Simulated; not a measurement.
Input file:

```yaml
crystal:
  periodic: [false, false, false]
  atoms:
    - { symbol: In, position_ang: [1.4967, 0.4247, -0.6626] }
    - { symbol: Cl, position_ang: [-1.1299, -0.5204, -1.2406] }
    - { symbol: H, position_ang: [-0.4872, -0.1144, 0.3421] }
    - { symbol: Cl, position_ang: [0.1205, 0.2101, 1.5611] }
basis:
  gaussian: { orbitals: def2-mTZVP }
hamiltonian:
  xc: pbe
relax:
  f_tol: 0.15
  max_steps: 25
  restrain:
    - { distance: [2, 1], at: 2.63, k: 30.0 }
    - { distance: [0, 1], at: 2.44, k: 30.0 }
    - { distance: [0, 2], at: 1.73, k: 30.0 }
```

Run as:

```bash
$ dft run input.yaml --threads 2 --pin off --max-ram 3072MiB --backend cpu --events-out ev --progress --plain --runs-dir out
```

Hardware: 2 threads of Arm Neoverse V1, with other jobs on the host.

Q: Roughly how long does this run take, and how much memory?

A: 9.5 s, with a peak of 0.15 GiB, for 7 ionic steps.
